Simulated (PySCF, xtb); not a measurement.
In(F)(vinyl)(NH2) (C₂H₅FInN), SMILES C=[CH][In]([NH2])[F].

GFN2-xTB in xtb at its own geometry gives an orbital gap of 2.83 eV and a dipole moment of 4.87 D.

Coordinates come from a B3LYP-D3(BJ)/def2-SVP optimisation. The structure was generated by enumeration; whether it is a known compound was not checked. The def2 effective core potentials stand for the cores of In; spin–orbit coupling is left out. Other conformers were not sampled.

**Question.** What does ωB97X/def2-TZVP in PySCF give? (The exact figures need the calculation; the answer reports its results.)

**Answer.** gap 10.33 eV (levels -9.83 and 0.50 eV), dipole 3.79 D.
